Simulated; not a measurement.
Reactions of `C[SiH2][SiH2][AlH2]`.

Gas-phase electronic energies from the program, PBE0-D4/def2-TZVP geometries. CCSD(T)/CBS adds triple-zeta CCSD(T) − MP2 to the extrapolated MP2 energy (def2 sets, frozen cores). This one scheme is used for every species. Functionals use def2-TZVPP. For Se outer-core shells are correlated without core-valence functions, which leaves a few kJ/mol of doubt a bond. Scalar relativity is left out up to krypton. One conformer a species, not always the lowest. Close contacts that the SMILES don't draw, and that count in the energies: Cl···Al 2.53 Å in `[AlH2][SiH2][SiH2]Cl`.

```tsv
reaction	CCSD(T)/CBS(def2) (kJ/mol)
`C[SiH2][SiH2][AlH2]` + `C#CNCN` → `C#C[SiH2][SiH2]C` + `NC[NH][AlH2]`	-174
`C[SiH2][SiH2][AlH2]` + HCl → `[AlH2][SiH2][SiH2]Cl` + CH₄	-124
`C[SiH2][SiH2][AlH2]` + H₂ → `[AlH2][SiH3]` + `C[SiH3]`	?
`C[SiH2][SiH2][AlH2]` + `BSC=C` → `BS[SiH2]C` + `C=C[SiH2][AlH2]`	-72
`C[SiH2][SiH2][AlH2]` + H₂Se → `C[SiH2][SiH2][SeH]` + `[AlH3]`	-50
`C[SiH2][SiH2][AlH2]` + `N[SiH2]F` → `CN[SiH2]F` + `[AlH2][SiH2][SiH3]`	?
`C[SiH2][SiH2][AlH2]` + `CB[SiH3]` → `CB[SiH2][SiH2][AlH2]` + `C[SiH3]`	-15
`C[SiH2][SiH2][AlH2]` + `OCO` → `C[SiH2]OCO` + `[AlH2][SiH3]`	-80
`C[SiH2][SiH2][AlH2]` + `CBBOC` → `CB[SiH2][SiH2][AlH2]` + `CBOC`	-34
`C[SiH2][SiH2][AlH2]` + HCl → `C[SiH2][SiH2]Cl` + `[AlH3]`	?
```

Task: Fill in the missing values. (Best estimate.)

Result: The calculation gave: `C[SiH2][SiH2][AlH2]` + H₂ → `[AlH2][SiH3]` + `C[SiH3]`: -9.2 kJ/mol; `C[SiH2][SiH2][AlH2]` + `N[SiH2]F` → `CN[SiH2]F` + `[AlH2][SiH2][SiH3]`: +79.0 kJ/mol; `C[SiH2][SiH2][AlH2]` + HCl → `C[SiH2][SiH2]Cl` + `[AlH3]`: -76.2 kJ/mol.

Largest T1 diagnostic: 0.014, for `BSC=C`.

Wall-clock times of runs on species here (2 to 15 atoms): PBE0-D4/def2-TZVPP single point (26 runs), 0.05 to 8.5 s each; PBE0-D4/def2-TZVP vibrational analysis (20 runs), 0.15 s to 7.8 min each. They ran on 2 to 4 threads of various AMD EPYC, Arm Neoverse and Intel Xeon processors (where recorded). Some hosts were shared, so the times are rough. The program was a development build.
